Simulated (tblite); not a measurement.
Compound: C₉H₈FP.
Atom-mapped SMILES: `[CH3:1][c:2]1[c:3]([F:4])[pH:5][c:6]2[cH:7][cH:8][cH:9][cH:10][c:11]12` (hydrogens: H12, H13, H14 on C1; H15 on P5; H16 on C7; H17 on C8; H18 on C9; H19 on C10)

Computed with GFN2-xTB (tblite), gas phase: L-BFGS steps from a force-field or distance-geometry start until the largest atomic force falls under 0.01 eV/Å.

Step 7: E = -832.0958 eV
```
atom  x, y, z in Å  |  force x, y, z in eV/Å
C1     -2.5108   -0.6795   -0.5346   -0.010  -0.017  -0.021
C2     -1.4486    0.1874    0.0512   -0.009   0.034  -0.019
C3     -1.6545    1.3773    0.6446   -0.004  -0.013   0.027
F4     -2.8769    1.9058    0.8363   -0.018   0.057  -0.012
P5     -0.1767    2.1898    1.3344   -0.022   0.027   0.029
C6      0.7904    0.8331    0.6028    0.030  -0.045  -0.003
C7      2.1615    0.6573    0.6495    0.045  -0.003  -0.009
C8      2.7246   -0.4712    0.0738    0.011  -0.006  -0.026
C9      1.9182   -1.4244   -0.5293    0.009  -0.017  -0.006
C10     0.5435   -1.2673   -0.5617    0.011  -0.034  -0.030
C11    -0.0341   -0.1400    0.0057    0.023  -0.029  -0.029
H12    -2.4955   -1.6645   -0.0692    0.009   0.007   0.003
H13    -3.4934   -0.2358   -0.3892    0.040   0.005   0.022
H14    -2.3384   -0.8045   -1.6033   -0.001  -0.020  -0.006
H15    -0.0003    3.0834    0.2658   -0.007  -0.029   0.022
H16     2.7916    1.3915    1.1286   -0.013   0.038   0.007
H17     3.7967   -0.6106    0.0948   -0.050   0.019   0.016
H18     2.3670   -2.3010   -0.9759   -0.020   0.032   0.021
H19    -0.0740   -2.0177   -1.0317   -0.027  -0.008   0.014
```

Step 8: E = -832.0964 eV
```
atom  x, y, z in Å  |  force x, y, z in eV/Å
C1     -2.5107   -0.6808   -0.5353    0.027   0.018  -0.003
C2     -1.4491    0.1888    0.0492    0.013  -0.010  -0.015
C3     -1.6541    1.3777    0.6444   -0.024  -0.007   0.030
F4     -2.8759    1.9085    0.8360   -0.010   0.047  -0.015
P5     -0.1767    2.1887    1.3361   -0.020   0.014   0.020
C6      0.7902    0.8319    0.6033    0.020  -0.025  -0.009
C7      2.1617    0.6591    0.6487    0.046  -0.032  -0.003
C8      2.7240   -0.4706    0.0735    0.003   0.001  -0.026
C9      1.9180   -1.4247   -0.5296    0.013  -0.008   0.000
C10     0.5433   -1.2682   -0.5626   -0.009  -0.015  -0.022
C11    -0.0345   -0.1401    0.0042    0.037  -0.024  -0.017
H12    -2.4947   -1.6654   -0.0688    0.009   0.015   0.001
H13    -3.4906   -0.2342   -0.3876    0.001  -0.003   0.013
H14    -2.3379   -0.8053   -1.6037   -0.009  -0.024  -0.012
H15    -0.0014    3.0806    0.2668   -0.001  -0.016   0.017
H16     2.7915    1.3935    1.1292   -0.026   0.021  -0.006
H17     3.7955   -0.6103    0.0955   -0.034   0.016   0.012
H18     2.3671   -2.3014   -0.9760   -0.019   0.036   0.026
H19    -0.0756   -2.0186   -1.0310   -0.016  -0.006   0.010
```

Task: Estimate the geometry and energy of step 9. (The exact step hangs on the optimiser's Hessian estimate; all steps are aligned on step 8, rigid shifts and turns removed.)

Result: E = -832.0968 eV, largest force 0.044 eV/Å
```
atom  x, y, z in Å  |  force x, y, z in eV/Å
C1     -2.5101   -0.6814   -0.5358    0.033   0.029   0.002
C2     -1.4491    0.1894    0.0475    0.028   0.003   0.011
C3     -1.6542    1.3780    0.6448   -0.016  -0.035   0.013
F4     -2.8753    1.9113    0.8355   -0.008   0.034  -0.016
P5     -0.1769    2.1881    1.3378   -0.009  -0.013   0.008
C6      0.7904    0.8307    0.6035    0.018  -0.002  -0.006
C7      2.1625    0.6597    0.6480    0.005  -0.019   0.010
C8      2.7234   -0.4701    0.0728    0.014  -0.002  -0.023
C9      1.9180   -1.4249   -0.5297   -0.014   0.003   0.000
C10     0.5430   -1.2689   -0.5636   -0.001  -0.008  -0.015
C11    -0.0342   -0.1406    0.0029    0.021   0.000   0.001
H12    -2.4940   -1.6658   -0.0685    0.010   0.021   0.000
H13    -3.4886   -0.2331   -0.3862   -0.017  -0.009   0.004
H14    -2.3378   -0.8064   -1.6042   -0.014  -0.024  -0.013
H15    -0.0022    3.0783    0.2679    0.004  -0.004   0.011
H16     2.7910    1.3953    1.1294   -0.027   0.006  -0.016
H17     3.7942   -0.6098    0.0962   -0.010   0.010   0.006
H18     2.3669   -2.3011   -0.9756   -0.007   0.018   0.019
H19    -0.0770   -2.0193   -1.0304   -0.009  -0.008   0.005
```

The energy changes by -0.0004 eV. The first-order estimate −F·Δx gives -0.0006 eV and the mean of the old and new forces, exact on a quadratic surface, -0.0004 eV. The step makes an angle of 53° with the force vector and moves no atom by more than 0.003 Å.

The cost below is that of the whole relaxation. On Arm Neoverse N1, one thread, no GPU, shared host with 64 logical CPUs at a one-minute load of 50, this took 0.38 s.
